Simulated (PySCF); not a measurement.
Fill in the blanks.

W(C(OH)H)(CO)5, C6H2O6W (singlet state).
Cartesian coordinates in Å at the PBE0-D3(BJ)/def2-SVP level; atoms count from 1:
```
atom  x, y, z in Å
W1    -0.0467   -0.0475   -0.4274
C2    -0.0286   -0.0704    1.6768
O3     0.6488    0.7352    2.4657
H4    -0.6129   -0.8016    2.2758
H5     0.5066    0.5367    3.4033
C6    -0.0799   -0.0694   -2.5149
O7    -0.0929   -0.0796   -3.6590
C8     2.0241   -0.0086   -0.4472
O9     3.1669    0.0237   -0.4468
C10   -2.1143   -0.0536   -0.3888
O11   -3.2587   -0.0607   -0.3574
C12    0.0063    2.0215   -0.4005
O13    0.0470    3.1642   -0.3712
C14   -0.0847   -2.1105   -0.3967
O15   -0.1138   -3.2553   -0.3677
```

```tsv
property	level	value
rotational constants A, B, C	PBE0-D3(BJ)/def2-SVP	0.622, 0.565, 0.551 GHz
dipole moment	CAM-B3LYP/def2-SVPD	4.49 D
HOMO energy	CAM-B3LYP/def2-SVPD	?
LUMO energy	CAM-B3LYP/def2-SVPD	?
lowest singlet excitation	TDDFT CAM-B3LYP/def2-SVPD	2.50 eV (495 nm, f = 0.000)
strongest line among the 10 lowest singlet transitions	TDDFT CAM-B3LYP/def2-SVPD	?
lowest triplet excitation (Tamm–Dancoff)	TDA CAM-B3LYP/def2-SVPD	2.31 eV
static isotropic polarisability	CAM-B3LYP/def2-SVPD	?
vertical ionisation energy	ΔSCF CAM-B3LYP/def2-SVPD	7.78 eV
vertical electron affinity	ΔSCF CAM-B3LYP/def2-SVPD	1.03 eV
13C chemical shifts (computed TMS as zero) by class	GIAO KT2/pcSseg-1 (def2-TZVP on W)	296.1 (C2), 204.7 (C6), 191.9 (C8/C10/C12/C14) ppm
1H chemical shifts (computed TMS as zero) by class	GIAO KT2/pcSseg-1 (def2-TZVP on W)	?
```

Gas-phase values; electronic properties from PySCF, density fitting. Geometry: PBE0-D3(BJ)/def2-SVP; no solvent, vibrations or thermal averaging. Atoms past krypton carry effective core potentials; spin–orbit coupling is left out. Atoms bound to W lack the heavy atom's spin–orbit term in their shielding, so their NMR values are less reliable.

(1) What is the LUMO energy?

(2) What is the HOMO energy?

(3) Give the 1H chemical shifts (computed TMS as zero) by class.

(4) Give the static isotropic polarisability.

(5) What is the strongest line among the 10 lowest singlet transitions?

Results:

(1) -1.45 eV.

(2) -7.42 eV.

(3) 11.70 (H4), 9.25 (H5) ppm.

(4) 155.7 au.

(5) S7 at 3.76 eV (330 nm, f = 0.109).

The dipole matches unit charges of opposite sign 0.93 Å apart (1 e·Å = 4.8032 D). With B = h/(8π²I), that is 505.379 GHz u Å² over I, the principal moments of inertia are 812.8, 895.0 and 917.0 u Å² (most abundant isotopes); the inertial defect Ic − Ia − Ib is -790.8 u Å² (zero for a rigid planar frame, negative otherwise). The largest Löwdin shares of the HOMO are 0.50 on W1, 0.09 on C6, 0.07 on O7 and 0.05 on C14.

Wall time of the runs with 15 atoms in the input: KT2/pcSseg-1 W:def2-TZVP NMR shielding, 3.5 min; PBE0-D3(BJ)/def2-SVP geometry optimisation, 14 min; TDDFT CAM-B3LYP/def2-SVPD, 34 min. They ran on one thread of Intel Xeon at 2.5 GHz. The times give a sense of scale, and aren't a controlled comparison. The hosts were shared, so the times are rough.
